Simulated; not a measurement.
Au(pzH)F (C₃H₄AuFN₂). Total charge 0; singlet. Geometry PBE-D4/def2-SVP, basis def2-TZVP.

```
run  HOMO (eV)  LUMO (eV)
  A      -7.13      -1.25
  B      -5.69      -2.14
  C      -8.23      -0.25
  D      -7.33      -1.19
  E      -5.93      -2.02
  F      -8.48      -0.17
```

In the def2 sets Au takes a core potential; there is no spin–orbit coupling.

The runs used BHLYP, CAM-B3LYP, PBE, PBE0, r2SCAN, r2SCAN0. Estimate which is which.

A PBE0 (25 % exact exchange); B PBE (0 % exact exchange); C BHLYP (50 % exact exchange); D r2SCAN0 (25 % exact exchange); E r2SCAN (0 % exact exchange); F CAM-B3LYP (range-separated). Exact exchange lowers occupied and raises empty levels; among semilocal functionals meta-GGAs tend to open the gap a little, and such runs are hard to tell apart. The gap grows from 3.55 eV (PBE) to 8.32 eV (CAM-B3LYP).

Time and hardware: 6 timed runs behind this (inputs of 11 atoms) took 4.6 to 10 s of wall time each (median 8.5 s), on 4 threads of Intel Xeon at 2.5 GHz. Of these: PBE-D4/def2-TZVP single point, 4.6 s. The hosts were shared, so the times are rough. The program was a development build.
